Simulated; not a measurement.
Input for the program:
Input:
```yaml
crystal:
  periodic: [false, false, false]
  atoms:
    - {symbol: F, position_ang: [-0.99776600, 0.23265820, 0.13288418]}
    - {symbol: B, position_ang: [0.04521450, -0.54669068, -0.35208151]}
    - {symbol: O, position_ang: [1.09422769, 0.07994120, 0.07055624]}
basis:
  gaussian:
    orbitals: 6-31G
hamiltonian:
  xc: hf
correlation: {active_space: {window: {electrons: 6, orbitals: 6}}}
magnetization: {spin_polarized: false, initial_magnetization: 2}
```

Problem. What number of basis functions does CASSCF(6,6)/6-31G give?

Solution. 27

Problem. Predict the total energy of this bent triplet of FBO (an excited state, as the ground state is a linear singlet) from CASSCF(6,6)/6-31G.

Solution. -198.9351 Eh
